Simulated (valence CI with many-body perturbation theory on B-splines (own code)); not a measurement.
**Bh²⁵⁺: electric-dipole lines**

Level of theory: configuration interaction combined with many-body perturbation theory (CI+MBPT): four valence electrons over a frozen Dirac-Fock core [Xe] 4f14 5d10, a basis of 8 s, 8 p, 9 d, 9 f, 6 g, 3 h, 2 i functions for each j, with the one-electron correlation potential Σ1, the two-electron term Σ2, the three-electron term Σ3, Breit, model QED; selected CI, second order for the rest (own B-spline code, finite nucleus).

No measured levels were compared; by estimate terms of the open shell hold to a few per cent of their energy, and close levels can change places; configurations with another count of f electrons can be misplaced by thousands of cm⁻¹. Core correlation moves these levels by up to 21000 cm⁻¹, and in measured spectra 5 to 20 % of such shifts remained as error; rates that hang on mixing are uncertain with them. The start configuration was taken from a lighter ion of the sequence.

Lines 101 to 150 of 191 in falling wavelength, among levels below 134570 cm⁻¹, chosen from the strongest by gf and those to the six lowest levels. Wavelengths and rates use the calculated energies, so an error of 2000 cm⁻¹ moves a line at 2279 Å by 4.6 % and its rate by three times that or more. Electric multipoles are in the length gauge, E1 and E2 with the static RPA response of the core. Weak lines are less certain than strong ones. Lines between different terms over intervals too small for the method are left out, as are lines whose strength nearly cancels. Where a level lies close to another of its J and parity, the split of strength between their lines is uncertain. The highest levels of a list are the least certain.

Levels are named by their leading jj configuration (3d3/2^4 stands for four electrons in 3d with j = 3/2), which in mixed levels can hold well under half, so a name can repeat and another be missing. Letters in brackets count levels of one name in rising energy.

```csv
λ vac (Å),Upper,Lower,A (s⁻¹),log gf,Branch %
2279,(5f5/2^3 5f7/2) J=6,(5f5/2^2 5f7/2 6s) J=7 [a],1.44e+03,-4.84,34.3
2265,(5f5/2 5f7/2 6s^2) J=1,(5f5/2^3 6s) J=1,1.31e+03,-5.52,12.6
2244,(5f5/2^2 5f7/2 6s) J=2 [c],(5f5/2 5f7/2 6s^2) J=3,1.51e+04,-4.24,74.7
2200,(5f5/2^3 6s) J=3,(5f5/2^2 6s^2) J=2,6.11e+03,-4.51,99.4
2127,(5f5/2 5f7/2 6s^2) J=6,(5f5/2^3 6s) J=5,4.87e+02,-5.37,68.7
2126,(5f5/2^4) J=2,(5f5/2^3 6s) J=2 [a],3.95e+04,-3.87,41.6
2111,(5f5/2 5f7/2^2 6s) J=2,(5f5/2 5f7/2 6s^2) J=1,4.08e+04,-3.87,60.3
2086,(5f5/2^4) J=4,(5f5/2^3 6s) J=5,4.15e+02,-5.61,10.6
2063,(5f5/2^3 5f7/2) J=2 [b],(5f5/2^2 5f7/2 6s) J=1 [a],3.82e+03,-4.91,13.1
2043,(5f5/2^3 5f7/2) J=7,(5f5/2^2 5f7/2 6s) J=7 [a],7.67e+02,-5.14,13.5
2006,(5f5/2^2 5f7/2 6s) J=1 [b],(5f5/2^2 6s^2) J=0,7.31e+03,-4.88,51.4
1994,(5f7/2^2 6s^2) J=2,(5f5/2^2 5f7/2 6s) J=2 [a],2.36e+03,-5.15,12.1
1949,(5f5/2^2 5f7/2 6s) J=3 [d],(5f5/2 5f7/2 6s^2) J=3,2.52e+03,-5.00,5.8
1934,(5f5/2^4) J=2,(5f5/2^3 6s) J=1,4.63e+04,-3.89,48.7
1921,(5f5/2^3 5f7/2) J=3 [a],(5f5/2^2 5f7/2 6s) J=2 [a],3.84e+03,-4.83,10.6
1894,(5f5/2^3 5f7/2) J=2 [a],(5f5/2^2 5f7/2 6s) J=2 [a],7.92e+03,-4.67,6.5
1857,(5f5/2^3 5f7/2) J=3 [b],(5f5/2^2 5f7/2 6s) J=3 [a],1.61e+04,-4.23,19.4
1835,(5f5/2^3 5f7/2) J=3 [a],(5f5/2^2 5f7/2 6s) J=4 [a],3.08e+03,-4.96,8.5
1828,(5f5/2^2 5f7/2 6s) J=5 [c],(5f5/2 5f7/2 6s^2) J=5,2.21e+04,-3.91,29.0
1825,(5f5/2^3 5f7/2) J=3 [b],(5f5/2^2 5f7/2 6s) J=2 [a],1.19e+04,-4.38,14.3
1824,(5f5/2^2 5f7/2 6s) J=6 [c],(5f5/2 5f7/2 6s^2) J=5,2.44e+04,-3.80,76.4
1800,(5f5/2^2 5f7/2 6s) J=5 [d],(5f5/2 5f7/2 6s^2) J=4,1.33e+03,-5.15,2.5
1772,(5f5/2^2 5f7/2 6s) J=2 [d],(5f5/2 5f7/2 6s^2) J=3,9.80e+03,-4.64,30.4
1767,(5f5/2^3 5f7/2) J=4,(5f5/2^2 5f7/2 6s) J=5 [a],1.97e+03,-5.08,5.1
1760,(5f5/2 5f7/2^2 6s) J=2,(5f5/2 5f7/2 6s^2) J=2,5.64e+03,-4.88,8.3
1741,(5f5/2 5f7/2^2 6s) J=3,(5f5/2 5f7/2 6s^2) J=2,7.70e+03,-4.61,5.7
1710,(5f5/2^3 5f7/2) J=2 [b],(5f5/2^2 5f7/2 6s) J=3 [a],3.41e+03,-5.13,11.8
1696,(5f5/2^4) J=4,(5f5/2^3 6s) J=4,3.49e+03,-4.87,89.3
1689,(5f5/2^2 5f7/2 6s) J=1 [c],(5f5/2^2 6s^2) J=0,2.08e+04,-4.57,6.4
1676,(5f5/2^3 5f7/2) J=6,(5f5/2^2 5f7/2 6s) J=5 [a],1.48e+03,-5.09,35.2
1640,(5f5/2^2 5f7/2 6s) J=2 [a],(5f5/2^2 6s^2) J=2,6.40e+03,-4.89,86.5
1636,(5f5/2^2 5f7/2 6s) J=4 [d],(5f5/2 5f7/2 6s^2) J=4,2.63e+03,-5.02,2.0
1620,(5f5/2^2 5f7/2 6s) J=5 [a],(5f5/2^2 6s^2) J=4,1.05e+02,-6.34,4.7
1615,(5f5/2^2 5f7/2 6s) J=3 [a],(5f5/2^2 6s^2) J=2,9.09e+03,-4.60,86.2
1523,(5f7/2^2 6s^2) J=2,(5f5/2^3 6s) J=3,5.28e+03,-5.04,27.1
1474,(5f5/2^3 5f7/2) J=1,(5f5/2^3 6s) J=2 [b],2.61e+04,-4.59,55.2
1450,(5f5/2^2 5f7/2 6s) J=4 [d],(5f5/2 5f7/2 6s^2) J=5,2.52e+04,-4.15,19.5
1421,(5f5/2 5f7/2^2 6s) J=4 [a],(5f5/2 5f7/2 6s^2) J=3,2.96e+04,-4.09,59.2
1419,(5f5/2 5f7/2^2 6s) J=4 [a],(5f5/2 5f7/2 6s^2) J=4,7.41e+03,-4.70,14.8
1391,(5f5/2^2 5f7/2 6s) J=1 [a],(5f5/2^2 6s^2) J=2,4.56e+04,-4.40,92.1
1389,(5f5/2^2 5f7/2 6s) J=4 [a],(5f5/2^2 6s^2) J=4,9.61e+03,-4.60,83.3
1359,(5f5/2^2 5f7/2 6s) J=2 [b],(5f5/2^2 6s^2) J=2,5.96e+04,-4.08,98.6
1327,(5f5/2^2 5f7/2 6s) J=3 [a],(5f5/2^2 6s^2) J=4,6.03e+02,-5.95,5.7
1318,(5f5/2^2 5f7/2 6s) J=3 [b],(5f5/2^2 6s^2) J=2,2.66e+02,-6.31,2.7
1312,(5f5/2 5f7/2^2 6s) J=2,(5f5/2 5f7/2 6s^2) J=3,1.63e+04,-4.68,24.1
1309,(5f5/2 5f7/2^2 6s) J=5,(5f5/2 5f7/2 6s^2) J=5,1.99e+04,-4.25,66.4
1301,(5f5/2 5f7/2^2 6s) J=3,(5f5/2 5f7/2 6s^2) J=3,1.28e+04,-4.64,9.5
1297,(5f5/2^3 5f7/2) J=1,(5f5/2^3 6s) J=2 [a],9.80e+03,-5.13,20.7
1295,(5f5/2^2 5f7/2 6s) J=5 [b],(5f5/2^2 6s^2) J=4,3.49e+03,-5.02,53.4
1290,(5f5/2 5f7/2^2 6s) J=4 [b],(5f5/2 5f7/2 6s^2) J=3,5.00e+03,-4.95,12.3
```

Cost: the calculation behind this needed 8 min on one thread of Arm Neoverse V1. The host was shared with other jobs.
